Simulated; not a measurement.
Values are calculated unless marked as measured or tabulated.
All-electron atom: Ca II in [Ne] 3s1 3p6 4s1 4f1 (not the ground configuration). Level of theory: Dirac Kohn-Sham, PBE, spin-unpolarised, spherical densities, finite nucleus; open shells are shared between the two j in proportion to 2j + 1; Fermi nuclear charge, rms radius 3.4776 fm (a radial shooting solver on a logarithmic mesh with Libxc functionals).

Normalised radial functions P(r) = r R(r) (large component), r in bohr:

```
   r/bohr * 3s1/2, o 3p1/2, + 4s1/2 (the largest magnitude, 1.04, reaches the edge; | marks zero, & curves that meet)
  0.01098                             o + *
  0.01465                             o +  *
  0.01969                             |o+   *
  0.02648                             |o +   *
   0.0356                             | o+    *
  0.04748                             |  &    *
  0.06383                             | +  o*
  0.08582                             |+ *   o
   0.1145                           *+|         o
   0.1539                     *    +  |           o
   0.2069                *       +    |            o
   0.2782               *        +    |         o
    0.371                     *     + |   o
   0.4988                      o      | +  *
   0.6707           o                 |      +           *
   0.9017    o                        |        +                 *
    1.203     o                       |   +                    *
    1.617            o          +     |               *
    2.174               +    o        |      *
    2.923            +             o  | *
    3.898                +           o*
    5.241                       +     &
    7.046                           + &
    9.398                             &
    12.64                             &
    16.99                             &
    22.84                             &
```

3s1/2: eigenvalue -66.572 eV, 2 radial nodes at r = 0.101, 0.450 bohr, <r> = 1.13 bohr, 90 % of the charge inside 1.68 bohr. 3p1/2: eigenvalue -47.227 eV, 1 radial node at r = 0.416 bohr, <r> = 1.21 bohr, 90 % of the charge inside 1.84 bohr. 4s1/2: eigenvalue -13.789 eV, 3 radial nodes at r = 0.101, 0.436, 1.36 bohr, <r> = 3.10 bohr, 90 % of the charge inside 4.51 bohr.

Timing: the run behind this needed 0.11 s on one thread (processor not recorded).
